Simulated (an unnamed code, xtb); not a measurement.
# CH3FGaN: which of two structures lies lower

Structure I is a singlet given by its coordinates and structure II is a singlet given by its coordinates. Both are isolated molecules in the gas phase, relaxed with r2SCAN-D4/def2-SVP.

I (Å):

```xyz
7

C    -0.8480   -1.5090   -0.1472
F    -0.2385    1.9898   -1.3666
Ga    0.4177    1.5529    0.2252
N    -0.3747   -0.4815    0.0730
H    -1.2939   -2.4715   -0.3584
H    -0.4451    2.0618    1.4229
H     1.9436    1.2223    0.2078
```

Close contacts (Å): C1–N4 1.15, F2–Ga3 1.78, Ga3–N4 2.19, C1–H5 1.08, Ga3–H6 1.56, Ga3–H7 1.56.

II (Å):

```xyz
7

C    -0.2129   -0.8046    0.2862
F    -0.2892    1.2016   -1.6470
Ga    0.5130    1.2159   -0.0492
N    -0.6902   -1.8664    0.2706
H    -1.1146   -2.7793    0.2294
H    -0.2661    2.0303    1.0344
H     2.0601    1.0025   -0.1244
```

Close contacts (Å): C1–Ga3 2.17, C1–N4 1.16, F2–Ga3 1.79, Ga3–H6 1.56, Ga3–H7 1.56, N4–H5 1.01.

**Question.** Which of the two would you expect CCSD(T)/def2-SVP + ΔMP2/def2-TZVPP electronic energies to favour?

**Answer.** Structure I; the calculation gives E(II) − E(I) = +12.2 kcal/mol.

Level by level:

| level | geometry | E(II) − E(I) (kcal/mol) | departure from the last row (kcal/mol) | job, with rough time for the two |
| --- | --- | --- | --- | --- |
| r2SCAN-D4/def2-SVP | r2SCAN-D4/def2-SVP | +9.9 | −2.3 | optimisation, 1.7 min |
| HF/def2-SVP | r2SCAN-D4/def2-SVP | +9.6 | −2.6 | part of the CCSD(T) run |
| MP2/def2-SVP | r2SCAN-D4/def2-SVP | +15.3 | +3.1 | part of the CCSD(T) run |
| CCSD(T)/def2-SVP | r2SCAN-D4/def2-SVP | +13.1 | +0.9 | single point |
| CCSD(T)/def2-SVP + ΔMP2/def2-TZVPP | r2SCAN-D4/def2-SVP | +12.2 |  | single point, 62 s |

The levels shown agree on the order. The largest departure from CCSD(T)/def2-SVP + ΔMP2/def2-TZVPP is that of MP2/def2-SVP, 3.1 kcal/mol. Levels run at GFN2-xTB geometries aren't shown. The last row adds to CCSD(T) the change of the MP2 difference between the two basis sets, here −0.9 kcal/mol.

With harmonic frequencies from r2SCAN-D4/def2-SVP (ideal gas, rigid rotor, one conformer each, 298.15 K, 1 atm): the zero-point term adds +0.1 kcal/mol; ΔH is +12.3 and ΔG +12.4 kcal/mol.

The correlated steps freeze 12 core orbitals; the filled d shell of Ga is correlated, in a basis made for valence electrons. Codes used: unnamed code; the last row on 2 threads of AMD EPYC (Zen 3) on a shared host.
